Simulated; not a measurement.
CH₃₀Ge₁₉, a nanocrystal cut from the lattice of germanium (1 of the caps CH3). Total charge 0; singlet. Geometry r2SCAN-D4/def2-SVP.

Cartesian coordinates in Å:
```
Ge 1.834 3.588 0.883
Ge -1.559 3.675 -1.041
Ge 4.001 0.191 0.988
Ge 0.506 0.293 -0.883
Ge 2.696 -3.016 -0.811
Ge 0.820 -1.747 2.519
Ge -0.809 -2.922 -2.798
Ge -1.321 1.600 2.401
Ge -2.639 -1.669 0.563
Ge -2.909 0.365 -2.902
Ge 3.591 2.352 2.018
Ge -0.155 2.275 0.375
Ge -3.489 2.535 -1.977
Ge 0.093 0.193 3.795
Ge 1.983 -1.081 0.488
Ge -1.482 -0.994 -1.468
Ge 0.875 -4.322 -1.749
Ge -1.196 -3.004 1.997
Ge -3.291 0.269 1.882
C 1.449 0.838 -2.530
H 1.446 4.829 1.714
H 2.399 4.098 -0.461
H -0.680 4.169 -2.212
H -2.017 4.924 -0.258
H 4.735 0.429 -0.350
H 4.942 -0.645 1.880
H 0.791 1.460 -3.156
H 2.350 1.419 -2.276
H 1.752 -0.050 -3.106
H 3.557 -2.488 -1.979
H 3.602 -3.921 0.050
H 1.764 -2.614 3.384
H -0.227 -2.382 -4.123
H -2.047 -3.770 -3.158
H -1.740 2.861 3.191
H -3.896 -2.487 0.184
H -2.141 0.597 -4.221
H -4.194 -0.414 -3.255
H 4.893 3.183 1.972
H 3.218 2.159 3.499
H -4.090 3.410 -3.099
H -4.568 2.367 -0.892
H 1.293 0.982 4.352
H -0.743 -0.301 4.997
H 0.226 -5.177 -0.646
H 1.451 -5.289 -2.808
H -0.859 -4.361 1.348
H -1.949 -3.289 3.316
H -4.361 1.108 1.156
H -3.906 -0.228 3.209
```

The 6-31G sets use Cartesian d functions. B3LYP takes the VWN-RPA correlation. Single mean-field runs in 6-31G, def2-SVP, def2-TZVP are fitted with def2-universal-jkfit.

Question: Estimate the orbital energies around the gap (eV) with PBE-D4/def2-SVP, PBE-D4/def2-TZVP, B3LYP-D4/6-31G, B3LYP-D4/def2-TZVP, PBE0-D4/def2-SVP.

Answer: 
| orbital | PBE-D4/def2-SVP | PBE-D4/def2-TZVP | B3LYP-D4/6-31G | B3LYP-D4/def2-TZVP | PBE0-D4/def2-SVP |
| --- | --- | --- | --- | --- | --- |
| HOMO−13 | -7.39 | -7.43 | -8.28 | -8.31 | -8.53 |
| HOMO−12 | -7.15 | -7.19 | -7.99 | -8.03 | -8.25 |
| HOMO−11 | -7.15 | -7.19 | -7.99 | -8.03 | -8.25 |
| HOMO−10 | -6.77 | -6.81 | -7.57 | -7.63 | -7.83 |
| HOMO−9 | -6.77 | -6.81 | -7.57 | -7.63 | -7.83 |
| HOMO−8 | -6.62 | -6.66 | -7.40 | -7.46 | -7.65 |
| HOMO−7 | -6.62 | -6.66 | -7.40 | -7.46 | -7.65 |
| HOMO−6 | -6.60 | -6.64 | -7.35 | -7.39 | -7.61 |
| HOMO−5 | -6.54 | -6.58 | -7.28 | -7.33 | -7.54 |
| HOMO−4 | -6.54 | -6.58 | -7.28 | -7.33 | -7.54 |
| HOMO−3 | -6.35 | -6.40 | -7.08 | -7.19 | -7.36 |
| HOMO−2 | -6.15 | -6.18 | -6.80 | -6.86 | -7.08 |
| HOMO−1 | -5.88 | -5.92 | -6.53 | -6.64 | -6.81 |
| HOMO | -5.88 | -5.92 | -6.53 | -6.64 | -6.81 |
| LUMO | -1.74 | -1.83 | -1.08 | -1.29 | -1.05 |
| LUMO+1 | -1.71 | -1.82 | -1.08 | -1.28 | -1.04 |
| LUMO+2 | -1.71 | -1.82 | -1.01 | -1.28 | -1.04 |
| LUMO+3 | -1.63 | -1.74 | -0.99 | -1.19 | -0.97 |
| LUMO+4 | -1.36 | -1.48 | -0.74 | -0.92 | -0.65 |
| LUMO+5 | -1.36 | -1.47 | -0.73 | -0.91 | -0.65 |

Wall time of the runs with 50 atoms in the input: PBE-D4/def2-SVP single point, 6 s; PBE0-D4/def2-SVP single point, 8.5 s; PBE-D4/def2-TZVP single point, 9.5 s; B3LYP-D4/6-31G single point, 11 s; B3LYP-D4/def2-TZVP single point, 12 s. They ran on one NVIDIA H100 GPU, with 11 threads of AMD EPYC 7R13. Launch command: `dft run in.yaml --threads 11 --pin off --events-out ev --progress --plain --max-ram 174080MiB --backend cuda --devices 0, --max-vram 75GiB`. Each time covers all that its run computed. The hosts were shared, and the program was a development build.
